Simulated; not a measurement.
All-electron atom: Cm3+ in [Rn] 5f7.

Calculated with a radial shooting solver on a logarithmic mesh with Libxc functionals: Dirac Kohn-Sham, PBE, spin-unpolarised, spherical densities, finite nucleus; open shells are shared between the two j in proportion to 2j + 1; Fermi nuclear charge, rms radius 5.8153 fm.

Energy parts (eV):
total: -852748.37
kinetic: 1068273.59
electron-nucleus: -2220542.55
Hartree: 313601.82
exchange-correlation: -14081.24

Orbitals (lengths in bohr, moments of r in powers of bohr; <r^-3> diverges for s and p1/2; r(max) is where P^2 peaks; r(90%) holds 90 % of the orbital's charge):
orbital  occ.  eigenvalue (eV)  r(90%)  <r^-3>    r(max)
1s1/2       2        -128385.9  0.0238       -  0.007512
2s1/2       2        -24396.49  0.0840       -   0.04546
2p1/2       2        -23590.89  0.0724       -   0.03201
2p3/2       4        -18851.85  0.0868   41290   0.04148
3s1/2       2        -6263.059   0.204       -    0.1286
3p1/2       2        -5888.841   0.196       -    0.1186
3p3/2       4        -4784.742   0.223   10440    0.1373
3d3/2       4        -4189.546   0.199    1866    0.1053
3d5/2       6        -3971.060   0.206    1399    0.1102
4s1/2       2        -1655.438   0.428       -    0.2856
4p1/2       2        -1483.158   0.429       -    0.2810
4p3/2       4        -1189.137   0.482    2820    0.3167
4d3/2       4        -914.6148   0.486   477.5    0.3038
4d5/2       6        -861.3291   0.502   347.8    0.3138
4f5/2       6        -499.8895   0.501   88.20    0.2643
4f7/2       8        -485.5023   0.509   82.06    0.2686
5s1/2       2        -395.3997   0.866       -    0.5866
5p1/2       2        -326.0832   0.903       -    0.6007
5p3/2       4        -252.8953    1.02   698.8    0.6731
5d3/2       4        -150.9019    1.15   99.92    0.7190
5d5/2       6        -139.9656    1.19   71.60    0.7422
5f5/2       3         -31.2598    1.89   9.207    0.9094
5f7/2       4         -29.8352    1.94   8.329    0.9274
6s1/2       2         -79.5122    1.91       -     1.235
6p1/2       2         -58.8467    2.13       -     1.339
6p3/2       4         -46.6684    2.47   111.0     1.535

The highest occupied level is 5f7/2 at -29.835 eV. For comparison, the ionisation energy in NIST's Atomic Spectra Database is 37.7 eV (semi-empirical). In exact Kohn-Sham theory the highest level is minus the ionisation energy, but local and semilocal functionals leave it too shallow, through self-interaction and a potential that decays too fast; potentials with the right tail come closer. Summed over all electrons, <r^2> = 50.32 bohr^2, which gives a Langevin (diamagnetic) susceptibility term of -39.9 x 10^-6 cm^3/mol. The electron density at the nucleus is 8.671e+06 e/bohr^3.

Beside tabulated values, note that spin-unpolarised runs miss the spin-polarisation part of the exchange energy of open shells.

The run behind this took 0.25 s of wall time on one thread (processor not recorded).
